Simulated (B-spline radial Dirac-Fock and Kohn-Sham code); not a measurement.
**How the binding energies of Fr add up**

System: atomic francium, 1s2 2s2 2p6 3s2 3p6 3d10 4s2 4p6 4d10 4f14 5s2 5p6 5d10 6s2 6p6 7s1; nuclear rms radius 5.6951 fm (A = 223).

Calculated with a radial atomic solver, using relaxed Dirac-Fock hole states (ΔSCF) with Breit and QED corrections and a finite nucleus. Correlation energy is missing from these numbers. Energies are counted from the vacuum level. Subshells whose hole state is unreliable or did not converge are left out.

All terms are in eV, carry their sign (relaxation lowers the binding energy) and add up to the binding energy; ⟨r⟩ is the mean radius of the orbital in the initial state.

| subshell | −ε (Koopmans) | relaxation | Breit | QED | binding energy | ⟨r⟩ (bohr) |
| --- | --- | --- | --- | --- | --- | --- |
| 1s | 101836.8 | -100.64 | -395.32 | -210.10 | 101130.7 | 0.015 |
| 2s | 18788.4 | -60.56 | -47.52 | -33.52 | 18646.8 | 0.061 |
| 2p1/2 | 18053.5 | -66.01 | -78.66 | -1.75 | 17907.1 | 0.050 |
| 2p3/2 | 15140.5 | -60.92 | -43.75 | -4.07 | 15031.8 | 0.060 |
| 3s | 4712.3 | -34.31 | -9.06 | -7.86 | 4661.1 | 0.160 |
| 3p1/2 | 4380.6 | -35.76 | -15.47 | -0.62 | 4328.7 | 0.151 |
| 3p3/2 | 3712.0 | -32.95 | -7.93 | -1.05 | 3670.1 | 0.168 |
| 3d3/2 | 3181.0 | -36.45 | -6.73 | 0.59 | 3138.4 | 0.145 |
| 3d5/2 | 3042.8 | -35.50 | -4.35 | 0.24 | 3003.2 | 0.151 |
| 4s | 1182.8 | -15.68 | -1.91 | -2.02 | 1163.2 | 0.350 |
| 4p1/2 | 1035.1 | -15.76 | -3.41 | -0.10 | 1015.8 | 0.350 |
| 4p3/2 | 863.8 | -14.25 | -1.45 | -0.21 | 847.8 | 0.383 |
| 4d3/2 | 625.0 | -14.38 | -0.96 | 0.18 | 609.8 | 0.384 |
| 4d5/2 | 592.8 | -13.92 | -0.41 | 0.10 | 578.6 | 0.395 |
| 4f5/2 | 279.2 | -14.38 | 0.17 | 0.16 | 265.2 | 0.393 |
| 4f7/2 | 271.4 | -14.13 | 0.41 | 0.13 | 257.8 | 0.399 |
| 5s | 250.3 | -6.07 | -0.31 | -0.44 | 243.4 | 0.756 |
| 5p1/2 | 193.7 | -5.79 | -0.59 | 0.01 | 187.3 | 0.795 |
| 5p3/2 | 157.0 | -5.14 | -0.17 | -0.01 | 151.7 | 0.873 |
| 5d3/2 | 72.12 | -4.43 | -0.02 | 0.06 | 67.72 | 1.016 |
| 5d5/2 | 66.86 | -4.24 | 0.06 | 0.04 | 62.72 | 1.048 |
| 6p1/2 | 20.68 | -1.39 | -0.06 | 0.01 | 19.24 | 2.062 |
| 6p3/2 | 15.42 | -1.10 | 0.00 | 0.01 | 14.32 | 2.342 |
| 7s | 3.61 | -0.02 | 0.00 | 0.00 | 3.58 | 5.922 |

For the deepest level, K (1s), the Breit terms make up -0.391 % of the binding energy, QED -0.208 % and orbital relaxation -0.100 %.

Spin-orbit splittings: 2p 2875.3 eV, 3p 658.7 eV, 3d 135.2 eV, 4p 168.0 eV, 4d 31.24 eV, 4f 7.36 eV, 5p 35.63 eV, 5d 5.00 eV.

Going to the tabulated ground configuration of the next ion removes an electron from Q1 (7s), computed at 3.58 eV. NIST lists 4.072741 eV as the ionisation energy of this species (measured), +0.49 eV from the computed value. The gap is mostly the missing electron correlation.
